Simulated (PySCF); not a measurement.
One of the candidates below gave these computed data.

All candidates are C5H7BO2.

- Dipole: 1.57 D [B3LYP/def2-SVPD]
- Rotational structure: rotational constants A, B, C: 4.897, 0.813, 0.701 GHz [PBE0-D3(BJ)/def2-SVP]
- Valence photoelectron: vertical ionisation energy: 8.81 eV [ΔSCF B3LYP/def2-SVPD]
- Polarisability: 90.5 au [B3LYP/def2-SVPD]
- UV, first state: lowest singlet excitation: 4.72 eV (263 nm, f = 0.010) [TDDFT B3LYP/def2-SVPD]
- NMR, other nuclei: isotropic shieldings of nuclei other than C and H, by class: 80 (1 B), 207 (2 O) ppm [GIAO PBE0/pcSseg-1]
- Triplet: lowest triplet excitation (Tamm–Dancoff): 3.16 eV [TDA B3LYP/def2-SVPD]
- 1H NMR: chemical shifts (computed TMS as zero) by class: 6.31 (1 H), 5.57 (1 H), 3.89 (2 H), 2.13 (3 H) ppm [GIAO PBE0/pcSseg-1]
- 13C NMR: chemical shifts (computed TMS as zero) by class: 157.2 (1 C), 116.2 (1 C), 102.3 (1 C), 100.9 (1 C), 19.5 (1 C) ppm [GIAO PBE0/pcSseg-1]
- Couplings: largest of the computed one-bond spin–spin couplings (means over like bonds): 13C–1H +173.1, 13C–13C +165.0, 13C–1H +163.4, 13C–1H +134.8 (×3), 13C–11B +128.2, 13C–13C +93.6, 17O–1H -82.3 (×2), 13C–13C +77.4 Hz [B3LYP/pcJ-1, spin–dipole term left out for some pairs]

Electronic properties: PySCF, gas phase, density fitting. Levels stand in brackets. One conformer (not necessarily the lowest) at the PBE0-D3(BJ)/def2-SVP geometry, without solvent, vibrations or thermal averaging. Each NMR value is the plain mean over a class of atoms that symmetry, rotation or inversion makes alike.

Question: Which candidate is it?
A. `OB(O)C1=CC=CC1`
B. `C=CC1=[O+][BH2-]OC=C1`
C. `C/C=C/C#CB(O)O`
D. `C/C=C\C#CB(O)O`
E. `C#C/C(C)=C\B(O)O`

Answer: D. It is `C/C=C\C#CB(O)O`. Numbering: `[CH3:1]/[CH:2]=[CH:3]\[C:4]#[C:5][B:6]([OH:7])[OH:8]`. 5 carbons fall into 5 classes; from least to most shielded: alkene CH carbon [C2] (157.2 ppm), alkene CH carbon [C3] (116.2 ppm), alkyne carbon [C5] (102.3 ppm), alkyne carbon [C4] (100.9 ppm), allylic carbon [C1] (19.5 ppm). Hydrogen classes from least to most shielded: 1 H on an alkene CH carbon, C2 (6.31 ppm), 1 H on an alkene CH carbon, C3 (5.57 ppm), 2 H on 2 boron-bound oxygens, O7/O8 (3.89 ppm), 3 H on an allylic carbon, C1 (2.13 ppm, a mean of values up to 1.1 ppm apart in this geometry). The other shieldings belong to: 80 ppm, three-coordinate boron [B6]; 207 ppm, boron-bound oxygen [O7/O8]. The couplings run between: +173.1 Hz, alkene CH carbon [C3] and its hydrogen; +165.0 Hz, alkyne carbon [C4] and alkyne carbon [C5]; +163.4 Hz, alkene CH carbon [C2] and its hydrogen; +134.8 Hz, allylic carbon [C1] and its hydrogen (with 2 like pairs); +128.2 Hz, alkyne carbon [C5] and three-coordinate boron [B6]; +93.6 Hz, alkene CH carbon [C3] and alkyne carbon [C4]; -82.3 Hz, boron-bound oxygen [O7] and its hydrogen (with 1 like pair); +77.4 Hz, alkene CH carbon [C2] and alkene CH carbon [C3]. S1 is mainly HOMO−1→LUMO (weight 0.95); the largest Löwdin shares of the orbital it empties are 0.40 on an alkyne carbon, 0.39 on an alkyne carbon and 0.06 on an alkene CH carbon, of the orbital it fills 0.24 on an alkene CH carbon, 0.17 on an alkyne carbon, 0.15 on an alkyne carbon and 0.15 on an alkene CH carbon. The first electron is taken from the HOMO, whose largest Löwdin shares are 0.24 on an alkyne carbon, 0.22 on an alkene CH carbon, 0.18 on an alkene CH carbon and 0.18 on an alkyne carbon. The optimised geometry has point group C1 and is an asymmetric top.

The others, at the same levels:
- `C=CC1=[O+][BH2-]OC=C1` fails: its computed 13C shifts are 185.6 (1 C), 182.5 (1 C), 143.5 (1 C), 139.0 (1 C), 101.0 (1 C) ppm, 1H shifts are 7.48 (1 H), 7.01 (1 H), 6.28 (1 H), 6.06 (1 H), 4.84 (1 H), 4.29 (2 H) ppm and lowest singlet excitation is 2.84 eV (436 nm, f = 0.029) (against 4.72 eV).
- `C/C=C/C#CB(O)O` fails: its computed 13C shifts are 154.8 (1 C), 118.6 (1 C), 102.9 (1 C), 96.6 (1 C), 22.2 (1 C) ppm, 1H shifts are 6.49 (1 H), 5.63 (1 H), 2.89 (2 H), 1.91 (3 H) ppm and vertical ionisation energy is 8.57 eV (against 8.81 eV).
- `C#C/C(C)=C\B(O)O` fails: its computed 13C shifts are 148.8 (1 C), 136.7 (1 C), 97.4 (1 C), 85.7 (1 C), 31.6 (1 C) ppm, 1H shifts are 5.45 (1 H), 3.60 (1 H), 3.58 (2 H), 2.03 (3 H) ppm and static isotropic polarisability is 85.9 au (against 90.5 au).
- `OB(O)C1=CC=CC1` fails: its computed 13C shifts are 150.9 (1 C), 150.6 (1 C), 147.9 (1 C), 140.2 (1 C), 48.0 (1 C) ppm, 1H shifts are 7.04 (1 H), 7.03 (1 H), 6.77 (1 H), 3.86 (2 H), 3.35 (2 H) ppm and vertical ionisation energy is 8.49 eV (against 8.81 eV).

Each candidate is one conformer, not necessarily the lowest. Dipoles, sizes and rotational constants follow the conformer. The torsions of the flexible species, by atom-mapped SMILES:
- `[CH3:1]/[CH:2]=[CH:3]\[C:4]#[C:5][B:6]([OH:7])[OH:8]`: H–O7–B6–C5 0°, H–O8–B6–C5 180°
- `[CH2:1]=[CH:2][C:3]1=[O+:4][BH2-:5][O:6][CH:7]=[CH:8]1`: C1–C2–C3–O4 1°
- `[CH3:1]/[CH:2]=[CH:3]/[C:4]#[C:5][B:6]([OH:7])[OH:8]`: H–O7–B6–C5 180°, H–O8–B6–C5 -179°
- `[CH:1]#[C:2]/[C:3]([CH3:4])=[CH:5]\[B:6]([OH:7])[OH:8]`: C3–C5–B6–O7 179°, H–O7–B6–C5 0°, H–O8–B6–C5 180°
- `[OH:1][B:2]([OH:3])[C:4]1=[CH:5][CH:6]=[CH:7][CH2:8]1`: O1–B2–C4–C5 -4°, H–O1–B2–O3 179°, H–O3–B2–O1 0°

Wall times with 15 atoms in the input: PBE0/pcSseg-1 NMR shielding (5 runs), 22 to 58 s each; B3LYP/pcJ-1 indirect spin-spin coupling, 2.3 min; PBE0-D3(BJ)/def2-SVP geometry optimisation, 2.5 min; TDDFT B3LYP/def2-SVPD (5 runs), 1.8 to 6.8 min each. They ran on one thread of various Arm Neoverse and Intel Xeon processors. The times give a sense of scale, and aren't a controlled comparison. The hosts were shared with other jobs, which can slow a run.
